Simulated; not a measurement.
`O[SiH2]OC(O)F` + `F[Si](S)(Cl)Cl` → `O[SiH2]S[Si](F)(Cl)Cl` + `OC(O)F`  (ligand exchange at the Si–O bond)

Program: an electronic-structure code. Geometries: PBE0-D4/def2-TZVP. ΔE: electronic, gas phase. CBS: MP2 limit from def2 TZ/QZ plus the TZ coupled-cluster correction, frozen cores. This one scheme is used for every species. DFT in def2-TZVPP. B3LYP here is the variant with VWN-RPA as its local correlation; programs differ in this. One conformer a species, not always the lowest.

| level | ΔE (kJ/mol) | difference from CCSD(T)/CBS |
| --- | --- | --- |
| PBE-D4 | 22.0 | -13.6 |
| r2SCAN-D4 | 33.3 | -2.3 |
| PBE0-D4 | 24.3 | -11.3 |
| B3LYP-D4 | 36.5 | 0.9 |
| ωB97X-V | 37.3 | 1.7 |
| ωB97M-V | 36.5 | 0.9 |
| B2PLYP | 42.3 | 6.7 |
| PBE | 26.7 | -8.9 |
| r2SCAN | 34.6 | -1.0 |
| PBE0 | 28.7 | -6.9 |
| B3LYP | 44.4 | 8.8 |
| HF/def2-TZVPP | 55.1 | 19.5 |
| MP2/def2-TZVPP | 34.8 | -0.8 |
| SCS-MP2/def2-TZVPP | 40.8 | 5.2 |
| CCSD/def2-TZVPP | 42.3 | 6.7 |
| CCSD(T)/def2-TZVPP | 38.9 | 3.3 |
| HF/def2-QZVPP | 56.6 | 21.0 |
| MP2/def2-QZVPP | 33.4 | -2.2 |
| SCS-MP2/def2-QZVPP | 39.4 | 3.8 |
| HF/CBS(def2) | 56.8 | 21.2 |
| MP2/CBS(def2) | 31.4 | -4.2 |
| CCSD/CBS(def2) | 38.9 | 3.3 |
| CCSD(T)/CBS | 35.6 | 0 |

Largest T1 diagnostic among the species: 0.012.

The D4 term adds −7.9 kJ/mol with B3LYP and −4.5 kJ/mol with PBE0; it sums over pairs of atoms, weighted by their polarisabilities, and B3LYP, whose exchange is more repulsive, gets the larger term. In def2-TZVPP, CCSD(T) changes the Hartree–Fock value by −16.1 kJ/mol (the triples alone add −3.3 kJ/mol) and MP2 changes it by −20.2 kJ/mol.

CCSD(T)/CBS has its own doubt, a few kJ/mol and more with outer-core shells, so smaller differences from it don't rank the levels.

Wall times of runs on species here (6 to 11 atoms): PBE-D4/def2-TZVPP single point (4 runs), 1.8 to 18 s each on 2 to 4 threads, plus one NVIDIA H100 GPU for one of the runs; PBE0-D4/def2-TZVP relaxation (4 runs), 15 s to 1.9 min each on 2 to 4 threads, plus one NVIDIA H100 GPU for one of the runs. They ran on AMD EPYC 7R13 or Arm Neoverse V1 (where recorded). Some hosts and some GPUs were shared, and the program was a development build.
